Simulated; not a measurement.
# Nudged elastic band run: ClFH₆W

The input (input.yaml):

```yaml
crystal:
  periodic: [false, false, false]
  atoms:
    - { symbol: W, position_ang: [0.198379, -0.222237, 0.19031] }
    - { symbol: Cl, position_ang: [0.028552, -0.52989, 2.521886] }
    - { symbol: H, position_ang: [1.661096, 0.084376, -0.605637] }
    - { symbol: H, position_ang: [0.180518, 1.013649, -0.92861] }
    - { symbol: H, position_ang: [-1.070323, 0.837049, 0.193065] }
    - { symbol: H, position_ang: [0.083795, -1.786221, -0.448847] }
    - { symbol: H, position_ang: [-1.078919, -0.497819, -0.825659] }
    - { symbol: F, position_ang: [1.304031, 1.831134, 1.280906] }
    - { symbol: H, position_ang: [1.147273, 1.826857, 2.176485] }
basis:
  gaussian: { orbitals: def2-SVP }
hamiltonian:
  xc: hf
neb:
  order_check: false
  images: 9
  f_tol: 0.05
  max_iterations: 60
  final_atoms:
    - { symbol: W, position_ang: [0.02953953, 0.38832889, -0.30007439] }
    - { symbol: Cl, position_ang: [1.39069495, -0.15976639, 3.59541538] }
    - { symbol: H, position_ang: [1.21648361, -0.69888215, -0.75362769] }
    - { symbol: H, position_ang: [-1.55560756, -0.11393742, -0.11896265] }
    - { symbol: H, position_ang: [-1.03725358, 0.99654654, -1.43511242] }
    - { symbol: H, position_ang: [-0.16627958, -1.17054243, 0.26544548] }
    - { symbol: H, position_ang: [0.67118803, 0.64007717, -1.82380863] }
    - { symbol: F, position_ang: [0.57149573, 1.63314641, 0.94848063] }
    - { symbol: H, position_ang: [1.33414087, 1.04192738, 3.1761433] }
  initial_path:
    images:
      - { positions_ang: [[0.198379, -0.222237, 0.19031], [0.028552, -0.52989, 2.521886], [1.661096, 0.084376, -0.605637], [0.180518, 1.013649, -0.92861], [-1.070323, 0.837049, 0.193065], [0.083795, -1.786221, -0.448847], [-1.078919, -0.497819, -0.825659], [1.304031, 1.831134, 1.280906], [1.147273, 1.826857, 2.176485]] }
      - { positions_ang: [[0.15038366, -0.17936733, 0.15995918], [0.07879407, -0.41762882, 2.56938109], [1.66216602, 0.06877766, -0.51718779], [0.13268089, 1.15329423, -0.73974231], [-1.20618671, 0.66520688, 0.20255255], [0.06213042, -1.77450729, -0.34680093], [-0.91180068, -0.40476752, -0.99440621], [1.32850091, 1.76195882, 1.12998128], [1.15773341, 1.68393136, 2.09016215]] }
      - { positions_ang: [[0.10238831, -0.13649766, 0.12960836], [0.12903614, -0.30536763, 2.61687618], [1.66323605, 0.05317932, -0.42873858], [0.08484378, 1.29293946, -0.55087462], [-1.34205042, 0.49336477, 0.21204009], [0.04046584, -1.76279358, -0.24475487], [-0.74468236, -0.31171603, -1.16315341], [1.35297082, 1.69278363, 0.97905655], [1.16819383, 1.54100571, 2.0038393]] }
      - { positions_ang: [[0.05439297, -0.09362798, 0.09925754], [0.17927821, -0.19310645, 2.66437127], [1.66430607, 0.03758098, -0.34028937], [0.03700668, 1.4325847, -0.36200692], [-1.47791413, 0.32152265, 0.22152764], [0.01880127, -1.75107986, -0.1427088], [-0.57756404, -0.21866455, -1.33190062], [1.37744073, 1.62360845, 0.82813183], [1.17865424, 1.39808007, 1.91751644]] }
      - { positions_ang: [[0.00639763, -0.05075831, 0.06890672], [0.22952028, -0.08084526, 2.71186636], [1.6653761, 0.02198264, -0.25184015], [-0.01083043, 1.57222993, -0.17313923], [-1.61377784, 0.14968054, 0.23101519], [-0.00286331, -1.73936615, -0.04066274], [-0.41044571, -0.12561306, -1.50064783], [1.40191064, 1.55443326, 0.6772071], [1.18911465, 1.25515442, 1.83119359]] }
      - { positions_ang: [[-0.04159772, -0.00788864, 0.03855589], [0.27976235, 0.03141592, 2.75936145], [1.66644612, 0.0063843, -0.16339094], [-0.05866754, 1.71187516, 0.01572846], [-1.74964155, -0.02216158, 0.24050273], [-0.02452789, -1.72765244, 0.06138333], [-0.24332739, -0.03256158, -1.66939504], [1.42638055, 1.48525808, 0.52628238], [1.19957507, 1.11222878, 1.74487074]] }
      - { positions_ang: [[-0.02737027, 0.07135487, -0.02917016], [0.50194887, -0.00682054, 2.92657223], [1.57645362, -0.13466899, -0.28143829], [-0.35805554, 1.34671264, -0.01120976], [-1.60716396, 0.18158005, -0.0946203], [-0.05287823, -1.61623044, 0.10219576], [-0.06042431, 0.10196617, -1.70027776], [1.25540359, 1.51483574, 0.61072203], [1.22648823, 1.0981685, 2.03112525]] }
      - { positions_ang: [[-0.01314282, 0.15059837, -0.09689622], [0.72413539, -0.045057, 3.09378302], [1.48646112, -0.27572228, -0.39948564], [-0.65744355, 0.98155013, -0.03814798], [-1.46468636, 0.38532167, -0.42974333], [-0.08122857, -1.50480844, 0.14300819], [0.12247878, 0.23649392, -1.73116048], [1.08442662, 1.54441341, 0.69516168], [1.25340139, 1.08410822, 2.31737976]] }
      - { positions_ang: [[0.00108463, 0.22984188, -0.16462228], [0.94632191, -0.08329347, 3.26099381], [1.39646861, -0.41677557, -0.51753299], [-0.95683155, 0.61638761, -0.06508621], [-1.32220877, 0.58906329, -0.76486636], [-0.1095789, -1.39338644, 0.18382062], [0.30538186, 0.37102167, -1.7620432], [0.91344966, 1.57399108, 0.77960133], [1.28031455, 1.07004794, 2.60363427]] }
      - { positions_ang: [[0.01531208, 0.30908538, -0.23234833], [1.16850843, -0.12152993, 3.42820459], [1.30647611, -0.55782886, -0.63558034], [-1.25621955, 0.25122509, -0.09202443], [-1.17973117, 0.79280491, -1.09998939], [-0.13792924, -1.28196443, 0.22463305], [0.48828494, 0.50554942, -1.79292591], [0.74247269, 1.60356875, 0.86404098], [1.30722771, 1.05598766, 2.88988879]] }
      - { positions_ang: [[0.02953953, 0.38832889, -0.30007439], [1.39069495, -0.15976639, 3.59541538], [1.21648361, -0.69888215, -0.75362769], [-1.55560756, -0.11393742, -0.11896265], [-1.03725358, 0.99654654, -1.43511242], [-0.16627958, -1.17054243, 0.26544548], [0.67118803, 0.64007717, -1.82380863], [0.57149573, 1.63314641, 0.94848063], [1.33414087, 1.04192738, 3.1761433]] }
```

Command:

```bash
$ dft run input.yaml --threads 1 --pin off --max-ram 2048MiB --backend cpu --events-out ev --progress --plain --runs-dir out
```

Output, in part (warnings, iteration lines, the closing report on the highest movable image, with atoms numbered from 0):

```
NEB end point (image 0): max|allowed force component| = 1.988e-2 eV/Å (the criterion of neb.relax_end_points is 1.000e-2)
NEB end point (image 10): max|allowed force component| = 3.049e-2 eV/Å (the criterion of neb.relax_end_points is 1.000e-2)
NEB iter   1: max|band force component| = 5.359e1 eV/Å  barrier→ = 15.1575 eV  barrier← = 15.5744 eV  Δτ_max = 0.2000 Å  (726 SCF iters)
NEB iter   2: max|band force component| = 1.783e1 eV/Å  barrier→ = 5.6532 eV  barrier← = 6.0702 eV  Δτ_max = 0.2000 Å  (470 SCF iters)
NEB iter   3: max|band force component| = 7.745e0 eV/Å  barrier→ = 3.2031 eV  barrier← = 3.6200 eV  Δτ_max = 0.2000 Å  (432 SCF iters)
NEB iter   4: max|band force component| = 4.290e0 eV/Å  barrier→ = 2.0157 eV  barrier← = 2.4327 eV  Δτ_max = 0.2000 Å  (437 SCF iters)
NEB iter   5: max|band force component| = 9.555e0 eV/Å  barrier→ = 1.3417 eV  barrier← = 1.7587 eV  Δτ_max = 0.1031 Å  (445 SCF iters)
NEB iter   6: max|band force component| = 1.683e0 eV/Å  barrier→ = 1.1793 eV  barrier← = 1.5963 eV  Δτ_max = 0.2000 Å  (442 SCF iters)
NEB iter   7: max|band force component| = 1.482e0 eV/Å  barrier→ = 1.1080 eV  barrier← = 1.5249 eV  Δτ_max = 0.2000 Å  (451 SCF iters)
NEB iter   8: max|band force component| = 1.772e0 eV/Å  barrier→ = 1.1193 eV  barrier← = 1.5362 eV  Δτ_max = 0.1012 Å  (443 SCF iters)
NEB iter   9: max|band force component| = 1.737e0 eV/Å  barrier→ = 0.9913 eV  barrier← = 1.4082 eV  Δτ_max = 0.1010 Å  (447 SCF iters)
NEB iter  10: max|band force component| = 1.697e0 eV/Å  barrier→ = 0.7450 eV  barrier← = 1.1620 eV  Δτ_max = 0.1015 Å  (431 SCF iters)
NEB iter  11: max|band force component| = 1.161e0 eV/Å  barrier→ = 0.7520 eV  barrier← = 1.1689 eV  Δτ_max = 0.1012 Å  (441 SCF iters)
NEB iter  12: max|band force component| = 8.212e-1 eV/Å  barrier→ = 0.7617 eV  barrier← = 1.1786 eV  Δτ_max = 0.0989 Å  (441 SCF iters)
NEB iter  13: max|band force component| = 8.502e-1 eV/Å  barrier→ = 0.7332 eV  barrier← = 1.1502 eV  Δτ_max = 0.0508 Å  (448 SCF iters)
NEB iter  14: max|band force component| = 4.334e-1 eV/Å  barrier→ = 0.7046 eV  barrier← = 1.1216 eV  CI = image 4  Δτ_max = 0.1029 Å  (442 SCF iters)
NEB iter  15: max|band force component| = 4.767e-1 eV/Å  barrier→ = 0.6750 eV  barrier← = 1.0919 eV  CI = image 4  Δτ_max = 0.0509 Å  (437 SCF iters)
NEB iter  16: max|band force component| = 4.689e-1 eV/Å  barrier→ = 0.6728 eV  barrier← = 1.0897 eV  CI = image 4  Δτ_max = 0.0512 Å  (442 SCF iters)
NEB iter  17: max|band force component| = 4.976e-1 eV/Å  barrier→ = 0.6738 eV  barrier← = 1.0908 eV  CI = image 4  Δτ_max = 0.1032 Å  (434 SCF iters)
NEB iter  18: max|band force component| = 4.500e-1 eV/Å  barrier→ = 0.6532 eV  barrier← = 1.0701 eV  CI = image 4  Δτ_max = 0.2000 Å  (429 SCF iters)
NEB iter  19: max|band force component| = 5.134e-1 eV/Å  barrier→ = 0.6387 eV  barrier← = 1.0557 eV  CI = image 4  Δτ_max = 0.1030 Å  (425 SCF iters)
NEB iter  20: max|band force component| = 4.380e-1 eV/Å  barrier→ = 0.6475 eV  barrier← = 1.0644 eV  CI = image 4  Δτ_max = 0.1022 Å  (434 SCF iters)
NEB iter  21: max|band force component| = 6.858e-1 eV/Å  barrier→ = 0.6681 eV  barrier← = 1.0850 eV  CI = image 4  Δτ_max = 0.0506 Å  (433 SCF iters)
NEB iter  22: max|band force component| = 3.423e-1 eV/Å  barrier→ = 0.6666 eV  barrier← = 1.0835 eV  CI = image 4  Δτ_max = 0.1009 Å  (418 SCF iters)
NEB iter  23: max|band force component| = 5.472e-1 eV/Å  barrier→ = 0.7042 eV  barrier← = 1.1211 eV  CI = image 4  Δτ_max = 0.0501 Å  (424 SCF iters)
NEB iter  24: max|band force component| = 3.039e-1 eV/Å  barrier→ = 0.6968 eV  barrier← = 1.1137 eV  CI = image 4  Δτ_max = 0.0505 Å  (414 SCF iters)
NEB iter  25: max|band force component| = 3.019e-1 eV/Å  barrier→ = 0.6883 eV  barrier← = 1.1052 eV  CI = image 4  Δτ_max = 0.0250 Å  (409 SCF iters)
NEB iter  26: max|band force component| = 2.382e-1 eV/Å  barrier→ = 0.6830 eV  barrier← = 1.0999 eV  CI = image 4  Δτ_max = 0.0505 Å  (416 SCF iters)
NEB iter  27: max|band force component| = 1.801e-1 eV/Å  barrier→ = 0.6801 eV  barrier← = 1.0971 eV  CI = image 4  Δτ_max = 0.0508 Å  (418 SCF iters)
NEB iter  28: max|band force component| = 1.646e-1 eV/Å  barrier→ = 0.6793 eV  barrier← = 1.0962 eV  CI = image 4  Δτ_max = 0.0508 Å  (424 SCF iters)
NEB iter  29: max|band force component| = 1.131e-1 eV/Å  barrier→ = 0.6790 eV  barrier← = 1.0959 eV  CI = image 4  Δτ_max = 0.0503 Å  (406 SCF iters)
NEB iter  30: max|band force component| = 1.582e-1 eV/Å  barrier→ = 0.6789 eV  barrier← = 1.0958 eV  CI = image 4  Δτ_max = 0.0251 Å  (399 SCF iters)
NEB iter  31: max|band force component| = 1.719e-1 eV/Å  barrier→ = 0.6789 eV  barrier← = 1.0958 eV  CI = image 4  Δτ_max = 0.0250 Å  (395 SCF iters)
NEB iter  32: max|band force component| = 1.926e-1 eV/Å  barrier→ = 0.6789 eV  barrier← = 1.0958 eV  CI = image 4  Δτ_max = 0.0502 Å  (389 SCF iters)
NEB iter  33: max|band force component| = 2.066e-1 eV/Å  barrier→ = 0.6789 eV  barrier← = 1.0958 eV  CI = image 4  Δτ_max = 0.1006 Å  (379 SCF iters)
NEB iter  34: max|band force component| = 5.025e-1 eV/Å  barrier→ = 0.6789 eV  barrier← = 1.0958 eV  CI = image 4  Δτ_max = 0.0501 Å  (361 SCF iters)
NEB iter  35: max|band force component| = 6.695e-1 eV/Å  barrier→ = 0.6789 eV  barrier← = 1.0958 eV  CI = image 4  Δτ_max = 0.1008 Å  (348 SCF iters)
NEB iter  36: max|band force component| = 9.292e-1 eV/Å  barrier→ = 0.6789 eV  barrier← = 1.0958 eV  CI = image 4  Δτ_max = 0.1970 Å  (363 SCF iters)
NEB iter  37: max|band force component| = 8.018e-1 eV/Å  barrier→ = 0.6789 eV  barrier← = 1.0958 eV  CI = image 4  Δτ_max = 0.2000 Å  (364 SCF iters)
NEB iter  38: max|band force component| = 9.546e-1 eV/Å  barrier→ = 0.6789 eV  barrier← = 1.0958 eV  CI = image 4  Δτ_max = 0.1016 Å  (376 SCF iters)
NEB iter  39: max|band force component| = 8.401e-1 eV/Å  barrier→ = 0.6789 eV  barrier← = 1.0958 eV  CI = image 4  Δτ_max = 0.1001 Å  (383 SCF iters)
NEB iter  40: max|band force component| = 5.662e-1 eV/Å  barrier→ = 0.6789 eV  barrier← = 1.0958 eV  CI = image 4  Δτ_max = 0.1020 Å  (383 SCF iters)
NEB iter  41: max|band force component| = 2.500e-1 eV/Å  barrier→ = 0.6789 eV  barrier← = 1.0958 eV  CI = image 4  Δτ_max = 0.1997 Å  (377 SCF iters)
NEB iter  42: max|band force component| = 1.920e-1 eV/Å  barrier→ = 0.6789 eV  barrier← = 1.0958 eV  CI = image 4  Δτ_max = 0.0968 Å  (376 SCF iters)
NEB iter  43: max|band force component| = 1.066e-1 eV/Å  barrier→ = 0.6789 eV  barrier← = 1.0958 eV  CI = image 4  Δτ_max = 0.0502 Å  (366 SCF iters)
NEB iter  44: max|band force component| = 7.841e-2 eV/Å  barrier→ = 0.6789 eV  barrier← = 1.0958 eV  CI = image 4  Δτ_max = 0.0607 Å  (365 SCF iters)
NEB iter  45: max|band force component| = 1.411e-2 eV/Å  barrier→ = 0.6789 eV  barrier← = 1.0958 eV  CI = image 4  Δτ_max = 0.0000 Å  (883 SCF iters)
Total energy: -17101.55662722 eV, -628.4706141988 hartree
Atom 0 at     0.158543     0.139144     0.163196 Å, force     0.000001     0.000025    -0.000014 eV/Å
Atom 1 at     1.501177    -0.330916     2.467002 Å, force     0.000014    -0.000006    -0.000003 eV/Å
Atom 2 at     1.451561    -0.692173    -0.516747 Å, force     0.000001    -0.000007    -0.000001 eV/Å
Atom 3 at    -0.460940     1.413017    -0.695166 Å, force     0.000010    -0.000015     0.000006 eV/Å
Atom 4 at    -1.281173    -0.044772    -0.621800 Å, force    -0.000005     0.000003    -0.000005 eV/Å
Atom 5 at    -0.937411    -0.951406     0.822658 Å, force    -0.000006    -0.000001     0.000004 eV/Å
Atom 6 at     0.256475     0.122081    -1.483907 Å, force     0.000001     0.000001     0.000009 eV/Å
Atom 7 at     0.628208     1.788277     1.320001 Å, force    -0.000012    -0.000005    -0.000015 eV/Å
Atom 8 at     1.137961     1.113645     2.098662 Å, force    -0.000004     0.000005     0.000018 eV/Å
Dipole moment:    -0.080771     0.081225    -0.128343 e Å
```

The run converged. The profile has 3 maxima (images 1, 4, 8) with wells between them (images 2, 6): this band takes more than one step, which may be the mechanism or a detour left from its start path. A vibrational analysis at the climbing image gives one clearly imaginary mode, 1132i cm⁻¹: a first-order saddle point. The orbitals stay closed-shell, which can raise the energy where a bond breaks towards radicals; this wasn't checked here.

Final band (atoms are numbered from 1 in the order of the input):

```csv
image,path coordinate (Å),energy (kcal/mol),W1–Cl2 (Å),F8–H9 (Å),W1–F8 (Å)
0,0.00,0.0,2.36,0.91,2.57
1,1.49,3.7,2.43,0.92,2.31
2,2.99,3.2,2.39,0.92,2.39
3,4.48,5.4,2.44,0.92,2.39
4,5.98,15.7,2.71,1.15,2.07
5,8.25,2.1,3.79,3.61,1.88
6,10.52,-9.6,4.21,2.43,1.84
7,12.79,-9.6,4.10,2.44,1.85
8,15.06,10.5,4.39,2.30,1.86
9,17.33,-9.6,4.12,2.47,1.84
10,19.60,-9.6,4.16,2.43,1.84
```

Run time: 15 min on 1 thread of Arm Neoverse V1 (shared host), peak memory 0.21 GiB.
